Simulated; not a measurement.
A set of 12 reactions (group exchange), with CCSD(T)/CBS values in kJ/mol:

| reaction | ΔE |
| --- | --- |
| `B[SiH]1BS1` + `[CH3][GaH2]` → `B[CH2][GaH2]` + `B1[SiH2]S1` | -41.8 |
| `N[SiH2]C(Cl)Cl` + `C[SiH3]` → `C[SiH2]C(Cl)Cl` + `N[SiH3]` | 8.2 |
| `N[SiH]([SiH3])[SeH]` + `NBCN` → `NBC(N)[SiH3]` + `N[SiH2][SeH]` | -6.0 |
| `C[Se][BH][AlH2]` + `CO[SiH3]` → `CO[SiH2][BH][AlH2]` + `C[SeH]` | 124.5 |
| `N[SiH2][GaH2]` + `BCCl` → `B[CH](Cl)[GaH2]` + `N[SiH3]` | -36.3 |
| `C[CH]([GeH3])C#N` + `[GeH3][SiH2][GeH2][GeH3]` → `[GeH3][GeH2][SiH2][GeH2][GeH3]` + `CCC#N` | -56.9 |
| `N[SiH2]S` + `CF` → `FC[SiH2]S` + NH₃ | 70.2 |
| `O[SiH2][SiH](O)S` + CH₄ → `C[SiH](O)[SiH2]O` + H₂S | 74.7 |
| `C[S][AlH][CH2]F` + `C[O][InH2]` → `C[S][AlH][O][InH2]` + `CCF` | -255.8 |
| `C[SiH2][AlH][OH]` + `[SnH4]` → `C[SiH2][AlH][SnH3]` + H₂O | 87.1 |
| `C#[C][InH2]` + `C#C[SiH](F)F` → `C#C[Si](F)(F)C#C` + `[InH3]` | -2.2 |
| `C[SiH2][AlH][OH]` + CH₃OH → `C[SiH2][AlH][CH2]O` + H₂O | 157.9 |

Computed with an electronic-structure code on PBE0-D4/def2-TZVP structures; ΔE is electronic, products minus reactants. CCSD(T)/CBS is the MP2 limit (def2-TZVPP, def2-QZVPP) plus CCSD(T) − MP2 in def2-TZVPP, frozen cores. This one scheme is used for every species. DFT in def2-TZVPP. B3LYP here is the variant with VWN-RPA as its local correlation; programs differ in this. def2 core potentials past Kr. For Ga, Ge, In, Se, Sn outer-core shells are correlated without core-valence functions, which leaves a few kJ/mol of doubt a bond. Scalar relativity is left out up to krypton. One conformer a species, not always the lowest. Close contacts that the SMILES don't draw, and that count in the energies: Ga···Cl 2.52 Å in `B[CH](Cl)[GaH2]`.

Task: Give the mean, mean absolute and largest difference (level minus CCSD(T)/CBS, kJ/mol) for: PBE-D4, PBE0-D4, B3LYP-D4, ωB97X-V, B2PLYP, r2SCAN, PBE0, HF/def2-TZVPP, MP2/def2-TZVPP, SCS-MP2/def2-TZVPP, CCSD/def2-TZVPP, MP2/def2-QZVPP, HF/CBS(def2), CCSD/CBS(def2). (Estimate.)

Result: the program gave:
```json
{"level": "PBE-D4", "mean": "0.8", "mean absolute": "8.3", "largest": "26.5"}
{"level": "PBE0-D4", "mean": "0.2", "mean absolute": "6.4", "largest": "14.3"}
{"level": "B3LYP-D4", "mean": "2.1", "mean absolute": "5.5", "largest": "12.3"}
{"level": "ωB97X-V", "mean": "1.8", "mean absolute": "4.6", "largest": "13.0"}
{"level": "B2PLYP", "mean": "3.1", "mean absolute": "3.6", "largest": "16.0"}
{"level": "r2SCAN", "mean": "1.6", "mean absolute": "4.4", "largest": "10.0"}
{"level": "PBE0", "mean": "1.5", "mean absolute": "5.6", "largest": "14.4"}
{"level": "HF/def2-TZVPP", "mean": "5.7", "mean absolute": "10.7", "largest": "36.2"}
{"level": "MP2/def2-TZVPP", "mean": "0.4", "mean absolute": "6.1", "largest": "10.7"}
{"level": "SCS-MP2/def2-TZVPP", "mean": "1.8", "mean absolute": "5.2", "largest": "15.6"}
{"level": "CCSD/def2-TZVPP", "mean": "1.1", "mean absolute": "3.2", "largest": "10.4"}
{"level": "MP2/def2-QZVPP", "mean": "0.0", "mean absolute": "5.7", "largest": "10.8"}
{"level": "HF/CBS(def2)", "mean": "5.9", "mean absolute": "11.3", "largest": "36.6"}
{"level": "CCSD/CBS(def2)", "mean": "0.4", "mean absolute": "2.1", "largest": "8.0"}
```

The largest T1 diagnostic in the set is 0.020, for `B[SiH]1BS1` (customary mark 0.02).

CCSD(T)/CBS is a level of theory with its own doubt, and the functionals carry their triple-zeta basis error, so these figures describe this set and don't rank the functionals.

Wall-clock times of runs on species here (3 to 17 atoms): PBE-D4/def2-TZVPP single point (45 runs), 0.2 to 12 s each on 2 to 6 threads, plus one NVIDIA H100 GPU for 2 of the runs; B3LYP-D4/def2-TZVPP single point (45 runs), 0.25 to 11 s each on 2 to 6 threads, plus one NVIDIA H100 GPU for 2 of the runs; wB97X-V/def2-TZVPP single point (45 runs), 0.45 to 17 s each on 2 to 6 threads, plus one NVIDIA H100 GPU for 2 of the runs; MP2/def2-QZVPP single point (35 runs), 5.5 to 46 s each on 2 to 6 threads, plus one NVIDIA H100 GPU for 2 of the runs; PBE0-D4/def2-TZVP relaxation (45 runs), 0.6 s to 3.1 min each on 2 to 6 threads, plus one NVIDIA H100 GPU for 2 of the runs; PBE0-D4/def2-TZVP vibrational analysis (33 runs), 0.8 s to 5.2 min each on 2 to 4 threads, plus one NVIDIA H100 GPU for one of the runs. They ran on various AMD EPYC, Arm Neoverse and Intel Xeon processors (where recorded). Some hosts and some GPUs were shared, so the times are rough. The program was a development build.
